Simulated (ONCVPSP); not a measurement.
gold (Au) ONCV: all-electron and pseudo phase curves

* Element: Au
* Generator: ONCVPSP 4.0.1
* Type: optimised norm-conserving Vanderbilt (ONCV)
* Functional: PBE
* Relativity: scalar-relativistic
* Frozen core: [Kr] 4d10 4f14
* Valence charge: 19
* Reference configuration: 5s2 5p6 5d10 6s0.5 6p0.5
* Partial waves: 5s+6s: rc 1.75 bohr, ncon 4, nbas 8, qcut 7.5 1/bohr, 2 projectors; 5p+6p: rc 1.85 bohr, ncon 5, nbas 9, qcut 6.8 1/bohr, 2 projectors; 5d: rc 1.75 bohr, ncon 5, nbas 10, qcut 8.5 1/bohr, local
* Local potential: the d channel
* Core correction: none

The phase is arctan(r·R′/R) of the radial function R(r), unwrapped; energies in Ha, scanned from -6 to 5 Ha. A pole is an energy at which the radial function vanishes at the test radius. The pseudo phase is shifted by a multiple of π to meet the all-electron one at the reference energy, and phase errors are pseudo minus all-electron; the curves can meet again beyond the range given. Levels narrower than the energy grid can be missing from the lists of poles.

```
channel  radius (bohr)  reference energy (Ha)  poles, all-electron  poles, pseudo  unbroken range about the reference energy with phases within 0.05 rad  phase error 1 Ha above the reference energy (rad)
      s           1.78                  -0.24          -3.88, 4.47    -3.88, 4.47                                                        the whole range                                             +0.000
      p           1.87                  -0.05                -2.00    -2.00, 1.15                                                              below 0.6                                             -0.502
      d           1.78                  -0.29                 0.75           0.74                                                              below 2.7                                             -0.002
```

Note: no bound ghost flagged; GHOST(+) flagged for p at 31.6 eV.

Phases in the d channel:

| E (Ha) | all-electron | pseudo |
| --- | --- | --- |
| -5.96 | 1.368 | 1.367 |
| -5.40 | 1.354 | 1.353 |
| -4.84 | 1.337 | 1.336 |
| -4.28 | 1.315 | 1.315 |
| -3.72 | 1.286 | 1.286 |
| -3.16 | 1.246 | 1.245 |
| -2.60 | 1.185 | 1.183 |
| -2.04 | 1.075 | 1.073 |
| -1.48 | 0.825 | 0.821 |
| -0.92 | 0.007 | 0.003 |
| -0.36 | -1.065 | -1.065 |
| 0.20 | -1.419 | -1.420 |
| 0.76 | -1.572 | -1.575 |
| 1.32 | -1.675 | -1.681 |
| 1.88 | -1.774 | -1.786 |
| 2.44 | -1.904 | -1.935 |
| 3.00 | -2.146 | -2.245 |
| 3.56 | -2.768 | -3.100 |
| 4.12 | -3.776 | -4.013 |
| 4.68 | -4.238 | -4.341 |

The ONCVPSP run behind this needed 3.1 s of wall time on one thread (processor not recorded).
